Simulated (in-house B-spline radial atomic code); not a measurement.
**PBEsol excitations of Ra IX (Ra8+)**

Method: PBEsol. Computed with a B-spline radial code for spherical atoms: linear response of the closed shell [Xe] 4f14 5d10 6s2 with the functional's adiabatic kernel; scalar-relativistic (spin-free one-electron X2C), finite nucleus, no spin-orbit coupling, no double excitations, S, P, D and F terms only; shells from n = 4 respond. Only terms of natural parity with L up to 3 were computed.

Spin-orbit coupling is strong here, so these LS terms don't match observed levels.

Command:
```bash
python run_td.py task.json out
```
Settings (radii: box in bohr, nucleus in fm):
```
Z                        88
electrons                80
configuration            [Xe] 4f14 5d10 6s2
hamiltonian              x2c
method                   pbesol
box_radius               11.59
rms_radius               5.7211
intervals                68
```

Time taken, with all properties: 4.7 s on 1 thread of Arm Neoverse N1, on a shared host.

The lowest states, in the order of their Tamm-Dancoff energies; the method's threshold (minus the highest occupied level) is 120.88 eV. Labels give the largest channel, * marks a mixed state, and oscillator strengths are full-response dipole values. Semilocal kernels can invert the small singlet-triplet splittings of Rydberg terms. Energies in eV:

```csv
state,full response,Tamm-Dancoff,oscillator strength
6s → 6p 3P,21.775,21.845,-
6s → 6p 1P,25.911,26.481,1.77
6s → 5f 3F,?,?,-
6s → 5f 1F,39.87,39.89,-
6s → 6d 3D,?,?,-
6s → 6d 1D,50.54,50.57,-
6s → 7s 3S,58.06,58.06,-
6s → 7s 1S,59.02,59.07,-
5d → 6p 3P,64.43,64.46,-
5d → 6p 3F,64.70,64.72,-
5d → 6p 1F,65.34,65.35,-
5d → 6p 1P,66.62,66.72,1.32
6s → 7p 3P,67.42,67.43,-
6s → 7p 1P,67.79,67.82,0.0202
6s → 6f 3F,75.12,75.12,-
6s → 6f 1F,75.19,75.19,-
6s → 7d 3D,79.28,79.29,-
6s → 7d 1D,79.60,79.61,-
5d → 5f 3P,79.69,79.74,-
5d → 5f 3F,80.69,80.71,-
6s → 8s 3S,82.71,82.71,-
```

**Question.** Where does 6s → 6d 3D lie?

**Answer.** At 49.35 eV in full response, 49.37 eV in Tamm-Dancoff.

**Question.** Where does 6s → 5f 3F lie?

**Answer.** At 38.38 eV in full response, 38.42 eV in Tamm-Dancoff.

**Question.** How large is the singlet-triplet splitting of 6s → 6p (P terms) in Tamm-Dancoff?

**Answer.** 4.64 eV, from the unrounded values.

**Question.** What polarisabilities and dispersion coefficient does the method give?

**Answer.** Dipole 3.196 bohr³, quadrupole 4.209 bohr⁵, C6 12.51 hartree·bohr⁶ for two such species.
